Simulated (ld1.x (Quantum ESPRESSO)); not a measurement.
# Scattering properties, RRKJ potential for californium (Cf)

ld1.x (Quantum ESPRESSO) 7.5 input, shortened:

```
&input
   title='Cf', zed=98., rel=1, dft='PBE', iswitch=3,
   config='[Rn] 5f10 6d0 7s1 7p0'
 /
 &inputp
   pseudotype=2, tm=.false., lloc=0,
   nlcc=.false.
 /
4
6P  2  1   6.00   0.00  2.20  2.20  0.0
6D  3  2   0.00   0.00  2.90  2.90  0.0
5F  4  3  10.00   0.00  1.50  1.50  0.0
6S  1  0   2.00   0.00  1.65  1.65  0.0
 &test
   configts(1)='5f10 6s2 6p6 6d0 7s1 7p0'
 /
```

Occupied shells without a wave of their own: 7s. They enter only through the test configuration that unscreens the potential.

The phase is arctan(r·u′/u) with u = r·R(r), unwrapped; energies in Ry, scanned from -7 to 5 Ry. A pole is an energy at which the radial function vanishes at the test radius. The pseudo phase is shifted by a multiple of π to meet the all-electron one at the reference energy, and phase errors are pseudo minus all-electron; the curves can meet again beyond the range given. Levels narrower than the energy grid can be missing from the lists of poles.

```
channel  radius (bohr)  reference energy (Ry)  poles, all-electron  poles, pseudo  unbroken range about the reference energy with phases within 0.05 rad  phase error 1 Ry above the reference energy (rad)
      s           3.15                  -4.63          -4.61, 1.19    -4.61, 0.97                                                             below -1.0                                             -0.000
      p           3.15                  -2.26          -2.15, 2.90    -2.15, 2.63                                                              below 0.0                                             -0.002
      d           3.15                  -0.47                 0.28           0.28                                                              below 2.0                                             -0.001
      f           3.15                  -0.79          -0.74, 3.04    -0.74, 3.09                                                              below 4.9                                             +0.001
```

Phases in the p channel:

```csv
E (Ry),all-electron,pseudo
-7.00,1.440,1.440
-6.74,1.437,1.437
-6.48,1.434,1.434
-6.22,1.431,1.431
-5.96,1.427,1.427
-5.70,1.423,1.423
-5.44,1.418,1.418
-5.18,1.413,1.413
-4.92,1.408,1.407
-4.66,1.401,1.401
-4.40,1.394,1.394
-4.14,1.385,1.385
-3.88,1.375,1.375
-3.62,1.363,1.363
-3.36,1.346,1.346
-3.10,1.322,1.321
-2.84,1.279,1.279
-2.58,1.159,1.159
-2.32,-0.844,-0.844
-2.06,-1.645,-1.645
-1.80,-1.737,-1.737
-1.54,-1.786,-1.787
-1.28,-1.828,-1.830
-1.02,-1.875,-1.877
-0.76,-1.933,-1.938
-0.50,-2.017,-2.026
-0.24,-2.150,-2.170
0.02,-2.395,-2.442
0.28,-2.886,-2.999
0.54,-3.599,-3.724
0.80,-4.082,-4.158
1.06,-4.321,-4.369
1.32,-4.452,-4.487
1.58,-4.533,-4.561
1.84,-4.588,-4.612
2.10,-4.629,-4.652
2.36,-4.661,-4.684
2.62,-4.688,-4.711
2.88,-4.711,-4.736
3.14,-4.732,-4.759
3.40,-4.752,-4.783
3.66,-4.771,-4.809
3.92,-4.792,-4.838
4.18,-4.813,-4.874
4.44,-4.838,-4.922
4.70,-4.867,-4.993
4.96,-4.904,-5.114
```

The calculation behind this needed 2.6 s of wall time on one thread (processor not recorded).
